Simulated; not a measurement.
Reactions of F₂H₂SSi, SMILES `F[SiH](F)S`.

Program: an electronic-structure code. Geometries: PBE0-D4/def2-TZVP. ΔE: electronic, gas phase. CCSD(T)/CBS adds triple-zeta CCSD(T) − MP2 to the extrapolated MP2 energy (def2 sets, frozen cores). This one scheme is used for every species, atoms too. Functionals use def2-TZVPP. B3LYP here is the variant with VWN-RPA as its local correlation; programs differ in this. Open shells (•) are unrestricted, without spin–orbit coupling. Spin–orbit coupling would lower the free atoms: a little for Cl, F. def2 core potentials past Kr. Bonds to Br, Ge, I are less sure, by a few kJ/mol each and by 10 to 20 or more in all where they break to atoms, as the def2 sets lack core-valence functions. Scalar relativity is left out up to krypton. One conformer a species, not always the lowest.

```csv
reaction,MP2/CBS(def2) (kJ/mol),B3LYP-D4 (kJ/mol),r2SCAN-D4 (kJ/mol)
`F[SiH](F)S` + `C=C(O)Br` → `O[SiH](F)S` + `C=C(F)Br`,56,48,48
`F[SiH](F)S` + HI → `F[SiH](S)I` + H–F,49,68,67
`F[SiH](F)S` + `O[SiH](O)O` → `O[SiH](O)O[SiH](F)F` + H₂S,-77,-83,-75
`F[SiH](F)S` + CH₄ → `C[SiH](F)S` + H–F,142,148,149
`F[SiH](F)S` + NH₃ → `N[SiH](F)S` + H–F,71,77,79
`F[SiH](F)S` + Cl• → `F[SiH](F)[S]`• + HCl,-49,-47,-53
`F[SiH](F)S` → `[SH]`• + `F[SiH]F`•,429,390,397
`F[SiH](F)S` + `[SH][GeH3]` → `F[SiH](F)[S][GeH3]` + H₂S,-14,-11,-10
`F[SiH](F)S` + H₂S → `F[SiH](S)S` + H–F,79,89,88
`F[SiH](F)S` + F• → `F[SiH](F)[S]`• + H–F,-210,-187,-184
```

**Question.** Give the CCSD(T)/CBS values in the same order. (An estimate is asked.)

**Answer.** Computed: 52, 60, -81, 143, 74, -47, 415, -12, 85, -192 kJ/mol.

Largest T1 diagnostic: 0.014, for `F[SiH]F`•.

Wall times of runs on species here (2 to 11 atoms): PBE0-D4/def2-TZVPP single point (21 runs), 0.15 to 11 s each on 2 to 4 threads, plus one NVIDIA H100 GPU for one of the runs; PBE0-D4/def2-TZVP vibrational analysis (19 runs), 1.2 s to 1.8 min each on 2 threads, plus one NVIDIA H100 GPU for one of the runs. They ran on various AMD EPYC, Arm Neoverse and Intel Xeon processors (where recorded). Some hosts and some GPUs were shared, so the times are rough. The program was a development build.
